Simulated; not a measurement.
Reactions of `C#CC=[Se]`.

Gas-phase electronic energies from the program, PBE0-D4/def2-TZVP geometries. CBS: MP2 limit from def2 TZ/QZ plus the TZ coupled-cluster correction, frozen cores. This one scheme is used for every species, atoms too. Functionals use def2-TZVPP. B3LYP here is the variant with VWN-RPA as its local correlation; programs differ in this. Open shells (•) are unrestricted, without spin–orbit coupling. Spin–orbit coupling would lower the free atoms: a little for C; clearly for Se. Elements past krypton have def2 core potentials. For Se, Te outer-core shells are correlated without core-valence functions, so the limit isn't a true one: a few kJ/mol of doubt a bond, and 10 to 20 or more in all where bonds break to atoms. Scalar relativity is left out up to krypton. One conformer a species, not always the lowest.

```csv
reaction,ωB97M-V (eV),r2SCAN-D4 (eV),B3LYP-D4 (eV),PBE-D4 (eV),CCSD(T)/CBS(def2) (eV)
`C#CC=[Se]` + H–F → `FC=[Se]` + `C#C`,0.45,0.56,0.59,0.60,0.62
`C#CC=[Se]` + `[NH2][AlH][NH2]` → `C#[C][Al]([NH2])[NH2]` + `C=[Se]`,-0.67,-0.49,-0.51,-0.39,-0.70
`C#CC=[Se]` + H₂Te → `[Se]=C[TeH]` + `C#C`,0.13,0.14,0.15,0.14,0.02
`C#CC=[Se]` + `SS` → `C#CSS` + `C=[Se]`,0.34,0.44,0.42,0.42,0.35
`C#CC=[Se]` → 3 C• + 2 H• + Se•,25.75,26.10,25.95,27.20,25.88
```

Largest T1 diagnostic: 0.016, for `FC=[Se]`.

Wall-clock times of runs on species here (2 to 10 atoms): PBE-D4/def2-TZVPP single point (11 runs), 0.2 to 3.7 s each; PBE0-D4/def2-TZVP vibrational analysis (11 runs), 1.2 s to 3.5 min each. They ran on 2 to 4 threads of various Arm Neoverse and Intel Xeon processors (where recorded). Some hosts were shared, so the times are rough. The program was a development build.
